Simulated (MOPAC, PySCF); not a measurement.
[Zn(NH2)(N(CH3)2)], neutral singlet in the gas phase. 

Cartesian coordinates (Å):
```xyz
13

Zn     0.1793     0.2682     0.0481
N      0.7028    -1.3978     0.5827
H     -0.0678    -2.0474     0.7795
H      1.3051    -1.4141     1.4140
N     -0.2940     1.8649    -0.6794
C      0.2252     2.3309    -1.9494
C     -1.0181     2.8837     0.0518
H     -0.5886     2.6948    -2.6193
H      0.9465     3.1765    -1.8411
H      0.7495     1.5188    -2.4850
H     -0.3882     3.7709     0.3034
H     -1.8879     3.2706    -0.5291
H     -1.4137     2.4823     1.0026
```
Charge 0, spin multiplicity 1.

All levels are single points at this geometry (TPSS-D3(BJ)/def2-SVP); Pople sets use spherical d functions. Orbital energies aren't observables, and empty levels follow the basis.

HF/3-21G in PySCF gives gap (eV) = 10.51.

Q: Estimate the gap (eV) from each of these levels: TPSSh-D3(BJ)/def2-TZVP in PySCF; B3LYP/3-21G in PySCF; B3LYP/6-311+G** (LANL2DZ on Zn) in PySCF; B3LYP/6-31G* (LANL2DZ on Zn) in PySCF; B3LYP/LANL2DZ in PySCF; SVWN5/6-31G* (LANL2DZ on Zn) in PySCF; PM6 in MOPAC; PM7 in MOPAC.

A: 
```
level                                     gap (eV)
----------------------------------------  --------
TPSSh-D3(BJ)/def2-TZVP in PySCF               4.33
B3LYP/3-21G in PySCF                          4.66
B3LYP/6-311+G** (LANL2DZ on Zn) in PySCF      4.40
B3LYP/6-31G* (LANL2DZ on Zn) in PySCF         4.61
B3LYP/LANL2DZ in PySCF                        4.47
SVWN5/6-31G* (LANL2DZ on Zn) in PySCF         2.93
PM6 in MOPAC                                  8.03
PM7 in MOPAC                                  9.21
```
